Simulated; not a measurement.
The numbers below are computed, except where a source is named.
Isoelectronic series with 75 electrons, each ion in its NIST ground configuration. Code: a radial shooting solver on a logarithmic mesh with Libxc functionals. Model: scalar-relativistic Kohn-Sham, BLYP, spin-polarised, spherical densities, finite nucleus; open shells are filled with parallel spins first (spin-orbit coupling, left out, can overturn this in heavy ions); Fermi nuclear charge, rms radius of each element as measured or else 0.836 A^(1/3) + 0.57 fm. Total energies (hartree) and mean radii <r> (bohr) (* marks an orbital that is empty in some or all of the ions):

| ion | configuration | E (hartree) | 5d down* | 6s down* | 5d up | 6s up* | 4f down |
|---|---|---|---|---|---|---|---|
| Re | [Xe] 4f14 5d5 6s2 | -16690.5136 | 2.045 | 3.234 | 1.902 | 3.013 | 0.5787 |
| Bi8+ | [Xe] 4f14 5d7 | -21508.1355 | 1.116 | 1.722 | 1.114 | 1.705 | 0.4388 |
| Pa16+ | [Xe] 4f14 5d7 | -27113.4614 | 0.8375 | 1.253 | 0.8370 | 1.247 | 0.3593 |
| Es24+ | [Xe] 4f14 5d7 | -33585.9060 | 0.6817 | 0.9961 | 0.6815 | 0.9923 | 0.3060 |
| Bh32+ | [Xe] 4f14 5d7 | -41040.5736 | 0.5780 | 0.8250 | 0.5780 | 0.8226 | 0.2672 |

5d down drops below 6s down between Re and Bi8+. 5d up drops below 6s up between Re and Bi8+.

Run times: 5 timed runs behind this needed 0.37 to 0.4 s of wall time each (median 0.37 s), on one thread (processor not recorded).
